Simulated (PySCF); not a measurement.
Ligands exchanged one at a time, In Br-N(CH3)2. Isolated molecules, 0 K electronic values unless said otherwise. One relaxed conformer stands for each flexible species; it need not be the lowest. Strings in code marks are SMILES.

Quantity: redistribution energy (mixed species minus the weighted end members), in kcal/mol.

Case: 1 of 3 Br replaced by N(CH3)2: `C[N](C)[In]([Br])[Br]` (C–N–In–Br torsion 180°). The other species in the difference include `[Br][In]([Br])[Br]` (neutral, multiplicity 1). Geometry of `C[N](C)[In]([Br])[Br]` (neutral, multiplicity 1, Å):

```xyz
12

C     -0.3953    -1.2314     0.7450
N     -0.0737    -0.0132     0.0339
C     -1.1500     0.9496    -0.0526
In     1.7436     0.3184    -0.7808
Br     2.1787     2.4533    -1.9869
Br     3.5185    -1.4151    -0.5662
H      0.4669    -1.9154     0.7714
H     -1.2381    -1.7727     0.2681
H     -0.6922    -1.0257     1.7939
H     -1.4880     1.2756     0.9526
H     -2.0345     0.5284    -0.5730
H     -0.8356     1.8483    -0.6053
```

**Question.** Give the redistribution energy (mixed species minus the weighted end members) at the level PBE-D3(BJ)/def2-TZVP // B3LYP-D3(BJ)/def2-SVP (PySCF).

**Answer.** -4.54 kcal/mol.
